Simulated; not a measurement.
The numbers below are computed, except where a source is named.
Numerical settings for the seaborgium ion Sg2+, [Rn] 5f14 6d3 7s1. Code: a radial shooting solver on a logarithmic mesh with Libxc functionals. Model: scalar-relativistic Kohn-Sham, PBE, spin-polarised, spherical densities, finite nucleus; open shells are filled with parallel spins first (spin-orbit coupling, left out, can overturn this in heavy ions); Fermi nuclear charge, rms radius 5.97 fm (estimated from 0.836 A^(1/3) + 0.57 fm). The defaults (mesh step 0.008 in ln r, mesh end at 40 bohr or more with all orbitals vanishing there, Anderson mixing 0.5 over 9 steps, residual threshold near 1e-9 with the energy settled to 1e-9 hartree or 1e-11 of itself, here a cap of 89 iterations) give E = -40453.552 hartree and 6d at -21.147 eV in 15 iterations. Run on one thread of a shared host, so times are rough (Arm Neoverse N1): 0.47 s of CPU time, 0.47 s wall, 15 iterations on 2338 mesh points. Changes against that run (0 stands for a change within the tolerance of the run):

setting,iterations,converged,E (mhartree),e(6d) (meV),CPU (s)
mesh step in ln r 0.08,2,no,diverged,-,0.03
mesh step in ln r 0.05,15,yes,+0.668,-0.0175,0.11
mesh step in ln r 0.012,15,yes,0,0,0.33
mesh end (bohr) 2,14,level above zero,+1.46e+04,+7.06e+04,0.35
mesh end (bohr) 20,15,yes,0,0,0.45
residual threshold 1e-13,42,yes,0,0,0.75
residual threshold 0.1,11,yes,0,+0.0648,0.39
mixing 1,15,yes,0,0,0.46
"linear mixing, mixing 0.05",89,no,-51.7,-51.3,2.5
"linear mixing, mixing 0.2",89,yes,0,0,2
mixing history 20,19,yes,0,0,0.55
iteration cap 8,8,no,+0.0118,-0.281,0.28

Settled on a wrong energy, with an occupied level pushed above zero by the early mesh end: mesh end (bohr) 2 (+14.6 hartree). Apart from these: no run marked as converged misses the energy by more than 1 mhartree. A mesh that ends early acts as a hard wall.
